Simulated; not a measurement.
Two structures of CH$_{10}$OSi$_{2}$, closed shell, reached by relaxing down either side of one saddle point (PBE0-D4/def2-TZVP). Energies are electronic, without zero-point energy. Basis: def2-TZVPP and def2-QZVPP; cores frozen in the correlated methods. Extrapolation: Hartree–Fock as exp(−7.88 √X), correlation as X^−2.97. First:

Si1  (-1.319, -1.255, 0.167)
Si2  (0.100, -0.552, 1.892)
H3  (-0.605, -2.133, -0.799)
H4  (-1.888, -0.096, -0.573)
H5  (-2.466, -2.040, 0.707)
H6  (1.317, -0.286, -1.588)
O7  (1.091, 0.294, -0.858)
C8  (0.716, 1.556, -1.370)
H9  (0.273, 0.925, 1.870)
H10  (1.429, -1.208, 1.790)
H11  (-0.484, -0.913, 3.216)
H12  (0.443, 2.176, -0.516)
H13  (-0.150, 1.490, -2.038)
H14  (1.542, 2.042, -1.900)
(Å)

Second:

```tsv
atom	x (Å)	y (Å)	z (Å)
Si1	-1.7573	-0.3958	-0.7759
Si2	1.2846	-0.6491	1.8954
H3	-1.2086	-1.6354	-1.3930
H4	-2.6366	0.2710	-1.7766
H5	-2.5197	-0.7218	0.4497
H6	1.6916	-1.1676	0.5647
O7	-0.5428	0.6149	-0.3158
C8	0.3607	1.1698	-1.2451
H9	1.4247	0.8271	1.9335
H10	2.1830	-1.2404	2.9235
H11	-0.1114	-1.0504	2.1968
H12	-0.1601	1.7790	-1.9925
H13	0.9325	0.3908	-1.7624
H14	1.0593	1.8080	-0.7020
```

Problem. Which bonds change from the first to the second?

Solution. Si₂H₆ ([SiH3][SiH3]) + CH₄O ([CH3][OH]) → CH₆OSi ([CH3][O][SiH3]) + SiH₄; bonds formed: Si1–O7, Si2–H6; bonds broken: Si1–Si2, H6–O7.

Problem. Give the saddle point's structure and its height above each. (Judge from chemistry; the value comes from the calculation.)

Solution. By the calculation: 168.3 kJ/mol above the first and 249.5 kJ/mol above the second (CCSD(T) at an estimated basis limit (MP2 extrapolated from triple and quadruple zeta, plus CCSD(T) − MP2 in triple zeta)).
```
atom    x (Å)    y (Å)    z (Å)
 Si1  -1.2351  -0.3196  -0.0872
 Si2   0.6396  -0.8593   1.9037
  H3  -0.9539  -1.6707  -0.6248
  H4  -2.1096   0.3358  -1.1168
  H5  -2.0802  -0.2969   1.1349
  H6   0.7038   0.4062   0.2473
  O7   0.0833   0.8846  -0.4733
  C8   0.5491   1.1734  -1.8054
  H9   0.3193  -0.0804   3.1422
 H10   2.1186  -1.1216   1.9697
 H11   0.0024  -2.2013   2.0930
 H12  -0.3228   1.3974  -2.4167
 H13   1.0816   0.3121  -2.2116
 H14   1.2036   2.0405  -1.7548
```

No T1 diagnostic of these runs exceeds 0.013.

Labels in which every atom is bracketed show which atoms are joined, not bond orders.

For scale, one of the runs: CCSD(T)/def2-TZVPP, 286 basis functions, launched by `dft run in.yaml --threads 8 --pin off --events-out ev --progress --plain --max-ram 19148MiB`. The run took 100 s on 8 CPU threads of an Arm Neoverse V1 (shared host), with 8.2 GiB of host memory at its peak.
